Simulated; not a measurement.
Rf2+, 102 electrons, occupied as [Rn] 5f14 7s2.

Calculated with a radial shooting solver on a logarithmic mesh with Libxc functionals: scalar-relativistic Kohn-Sham, BLYP, spin-unpolarised, spherical densities, finite nucleus; Fermi nuclear charge, rms radius 5.95 fm (estimated from 0.836 A^(1/3) + 0.57 fm).

Energy parts (eV):
part                       energy
total                 -1046594.73
kinetic                1309013.99
electron-nucleus      -2719351.67
Hartree                 379891.03
exchange-correlation    -16148.09

Orbitals (lengths in bohr, moments of r in powers of bohr; <r^-3> diverges for s and p1/2):
orbital  occ.  eigenvalue (eV)   <1/r>       <r^4>  <r^-3>
1s          2        -157675.6   156.3   9.864e-08       -
2s          2        -31000.47   36.93  0.00001262       -
2p          6        -24433.45   28.36  0.00001337   81680
3s          2        -8137.192   13.40   0.0004447       -
3p          6        -6362.508   11.05   0.0005947   20820
3d         10        -5108.496   10.07   0.0004696    2028
4s          2        -2230.607   5.875    0.008483       -
4p          6        -1654.174   4.963     0.01275    5831
4d         10        -1176.258   4.466     0.01556   529.8
4f         14        -705.5866   4.123     0.01512   123.3
5s          2        -542.3081   2.745      0.1323       -
5p          6        -355.0122   2.303      0.2309    1559
5d         10        -188.0224   1.943      0.4315   120.5
5f         14         -36.0238   1.410       2.181   16.41
6s          2         -95.7923   1.174       3.003       -
6p          6         -51.7149  0.8972       8.173   245.3
7s          2         -20.3098  0.4441       115.1       -

The highest occupied level is 7s at -20.310 eV. Summed over all electrons, <r^2> = 61.34 bohr^2, which gives a Langevin (diamagnetic) susceptibility term of -48.6 x 10^-6 cm^3/mol. The electron density at the nucleus is 1.952e+07 e/bohr^3 (large components only).

Run time: the calculation behind this needed 0.19 s (wall time) on one thread (processor not recorded).
